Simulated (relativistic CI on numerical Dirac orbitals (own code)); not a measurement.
**Th⁴⁰⁺: q coefficients and field-shift factors**

Calculated at this level of theory: Dirac-Coulomb-Breit CI, separate exchange-only KLI orbitals for each configuration, derivatives by finite differences, unscaled Slater integrals, QED left out (own radial code, finite nucleus).

CI space (outside the closed core [Ar] 3d10 4p6 4d10): 4s2 4f4, 4s2 4f3 5s, 4s2 4f3 5p, 4s2 4f2 5s2, 4s2 4f2 5s 5p, 4s 4f3 5s2, 4f4 5s2. Levels of other configurations are missing.

With x = (α/α₀)² − 1 an excitation energy changes as ω = ω₀ + qx; K = 2q/ω₀ is the relative enhancement. Terms are leading LS components, so labels can repeat. The field-shift factor is F = δν/δ⟨r²⟩ for the transition from the lowest level.

Lowest level 4s2 4f4 5I_4.

| Level | ω₀ (cm⁻¹) | q (cm⁻¹) | F (GHz/fm²) |
| --- | --- | --- | --- |
| 4s2 4f4 3F_2 | 49612.0 | -8577 | 0.285 |
| 4s2 4f4 5I_5 | 70978.0 | 86900 | 7.68 |
| 4s2 4f4 5I_4 | 103382.4 | 73600 | 7.32 |
| 4s2 4f4 5I_6 | 105052.4 | 98040 | 9.2 |
| 4s2 4f4 5F_1 | 110426.9 | 82570 | 8.06 |
| 4s2 4f4 3K_7 | 117019.2 | 87570 | 8.71 |
| 4s2 4f4 3G_3 | 122932.6 | 81840 | 8.29 |
| 4s2 4f4 3M_8 | 124156.7 | 80550 | 8.38 |
| 4s2 4f4 5G_2 | 126970.8 | 81110 | 8.31 |
| 4s2 4f4 5G_3 | 132282.0 | 82660 | 8.51 |
| 4s2 4f4 3P_2 | 138945.8 | 90050 | 9.19 |
| 4s2 4f4 3P_0 | 140932.7 | 1830 | 2.82 |
| 4s2 4f4 3G_5 | 155003.3 | 91920 | 9.67 |
| 4s2 4f4 3K_6 | 172590.2 | 160300 | 15 |
| 4s2 4f4 5F_4 | 177685.2 | 110300 | 11.4 |
| 4s2 4f4 5I_7 | 187831.9 | 173100 | 16.3 |
| 4s2 4f4 3M_8 | 198591.1 | 172700 | 16.5 |
| 4s2 4f4 5D_1 | 203662.4 | 89830 | 10.4 |
| 4s2 4f4 5G_4 | 206827.9 | 110500 | 12 |
| 4s2 4f4 3H_4 | 209672.3 | 160900 | 15.7 |
| 4s2 4f4 5F_2 | 213843.5 | 166200 | 16.1 |
| 4s2 4f4 5G_5 | 215615.7 | 147800 | 14.9 |
| 4s2 4f4 3G_3 | 216467.4 | 169100 | 16.4 |

At this charge energies of transitions that change n are usually good to better than 1 %, and those within a shell (Δn = 0) to a few per cent. Terms inside the open d or f shell come out 10 to 20 % too wide with unscaled integrals.

Task: Which transition from the lowest level has the largest |K|?

Result: 4s2 4f4 5I_5 at 70978.0 cm⁻¹, K = 2.45.
